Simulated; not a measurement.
`C[CH2][SbH][SiH3]` + `O[SiH2]C(F)F` → `C[CH2][SbH][OH]` + `FC(F)[SiH2][SiH3]`  (redistribution)

Gas-phase electronic energies from the program, PBE0-D4/def2-TZVP geometries. CBS: MP2 limit from def2 TZ/QZ plus the TZ coupled-cluster correction, frozen cores. Functionals use def2-TZVPP. B3LYP here is the variant with VWN-RPA as its local correlation; programs differ in this. def2 core potentials past Kr. For Sb outer-core shells are correlated without core-valence functions, which leaves a few kJ/mol of doubt a bond. One conformer a species, not always the lowest.

Task: Is it downhill or uphill in electronic energy at CCSD(T)/CBS, and by how much? (An estimate is asked.)

Result: Computed: Uphill: ΔE = +117.5 kJ/mol.

Task: What do these levels give: r2SCAN-D4, PBE0-D4, r2SCAN, B3LYP, HF/def2-TZVPP, SCS-MP2/def2-TZVPP, CCSD/def2-TZVPP, CCSD(T)/def2-TZVPP, HF/def2-QZVPP, HF/CBS(def2), MP2/CBS(def2), CCSD/CBS(def2)? (Best estimate.)

Result: Computed: r2SCAN-D4 112.4, PBE0-D4 113.3, r2SCAN 112.1, B3LYP 112.5, HF/def2-TZVPP 130.7, SCS-MP2/def2-TZVPP 124.0, CCSD/def2-TZVPP 121.0, CCSD(T)/def2-TZVPP 118.7, HF/def2-QZVPP 128.7, HF/CBS(def2) 128.4, MP2/CBS(def2) 128.1, CCSD/CBS(def2) 119.8 kJ/mol.

Largest T1 diagnostic among the species: 0.013.

From PBE to PBE0 (25 % exact exchange), in def2-TZVPP and without D4, ΔE moves by +11.0 kJ/mol.

Wall times of runs on species here (9 to 13 atoms): PBE0-D4/def2-TZVPP single point (4 runs), 0.75 to 3.4 s each; MP2/def2-QZVPP single point (4 runs), 4.6 to 25 s each; PBE0-D4/def2-TZVP relaxation (4 runs), 7.5 to 33 s each; CCSD(T)/def2-TZVPP single point (4 runs), 26 s to 4.6 min each. They ran on 4 threads of various AMD EPYC and Arm Neoverse processors. The hosts were shared, so the times are rough. The program was a development build.
